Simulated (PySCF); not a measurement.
This PySCF input asks for the NMR shieldings of `[GeH2]([O]C(=C)CCl)[CH3]`, C$_{4}$H$_{9}$ClGeO; the geometry comes from GFN2-xTB.

```python
import basis_set_exchange as bse
import numpy as np
from pyscf import gto, dft
from pyscf.prop import nmr

atoms = """
C    -1.550805    1.387336    1.502443
C    -1.120839    0.701209    0.449953
C    -2.039293    0.281767   -0.656162
Cl   -2.093655   -1.500538   -0.700708
O     0.178690    0.377659    0.317726
Ge    1.000752   -1.006855   -0.456287
C     2.864374   -0.455115   -0.187663
H    -0.871689    1.680118    2.281855
H    -2.578833    1.679574    1.598555
H    -1.654169    0.604593   -1.624819
H    -3.052236    0.643817   -0.500714
H     0.600498   -1.084961   -1.914436
H     0.625760   -2.272865    0.271755
H     3.105477   -0.439394    0.872201
H     3.554141   -1.132492   -0.682999
H     3.024228    0.545090   -0.582110
"""
names = dict.fromkeys(["C", "Cl", "O", "Ge", "H"], "pcSseg-1")
basis = {el: gto.basis.parse(bse.get_basis(n, elements=[el], fmt="nwchem")) for el, n in names.items()}
mol = gto.M(atom=atoms, basis=basis, charge=0, verbose=0)
mf = dft.RKS(mol, xc="PBE0")
mf.grids.level = 2
mf.grids.alignment = dft.numint.BLKSIZE   # the property module wants whole blocks of grid points
mf.conv_tol = 1e-9
mf.kernel()

calc = nmr.RKS(mf)   # GIAO
C = mf.mo_coeff
Co = C[:, mf.mo_occ > 0]
resp = mf.gen_response(singlet=True, hermi=2)
def vind(x):   # induced exchange potential for any number of trial vectors
    d = np.einsum("pi,xij,qj->xpq", C, 2 * x.reshape(-1, C.shape[1], Co.shape[1]), Co, optimize=True)
    return np.einsum("xpq,pi,qj->xij", resp(d - d.transpose(0, 2, 1)), C, Co, optimize=True).ravel()
mo1, _ = nmr.rhf.solve_mo1(calc, with_cphf=vind)
sigma = calc.kernel(mo1)
for i, s in enumerate(sigma):   # ppm
    w = np.linalg.eigvalsh((s + s.T) / 2)
    print("%2d %-2s iso %8.1f  s11 %8.1f  s22 %8.1f  s33 %8.1f" % (i, mol.atom_pure_symbol(i), w.mean(), *w))
```

Task: What are the results?

Result: 
```
 0 C  iso     87.5  s11     -5.4  s22    117.1  s33    150.9
 1 C  iso     24.1  s11    -88.1  s22     55.8  s33    104.5
 2 C  iso    134.0  s11    111.9  s22    137.1  s33    153.1
 3 Cl iso    839.0  s11    681.2  s22    820.2  s33   1015.5
 4 O  iso    225.0  s11    125.8  s22    235.9  s33    313.3
 5 Ge iso   1340.4  s11   1203.5  s22   1352.5  s33   1465.0
 6 C  iso    186.9  s11    173.5  s22    191.1  s33    196.1
 7 H  iso     27.1  s11     24.3  s22     24.6  s33     32.4
 8 H  iso     27.3  s11     24.6  s22     25.4  s33     31.9
 9 H  iso     27.6  s11     24.2  s22     25.5  s33     33.2
10 H  iso     27.6  s11     22.0  s22     26.8  s33     34.1
11 H  iso     26.1  s11     18.4  s22     23.9  s33     35.9
12 H  iso     26.0  s11     18.8  s22     23.4  s33     36.0
13 H  iso     30.9  s11     26.0  s22     28.3  s33     38.4
14 H  iso     31.6  s11     26.7  s22     28.0  s33     40.3
15 H  iso     31.0  s11     26.1  s22     28.7  s33     38.2
```

These numbers come from an equivalent density-fitted implementation of the same equations, which agrees with the script to about 0.01 ppm for H and up to a few tenths of a ppm for heavy atoms, so last digits may differ.

Relativistic effects, spin–orbit coupling among them, are left out; they matter for Ge and for the light atoms bonded to it.

Size and cost of the density-fitted run: 195 basis functions, 63 s wall time on 1 thread of an Arm Neoverse N1, shared host; peak memory 1 GiB.
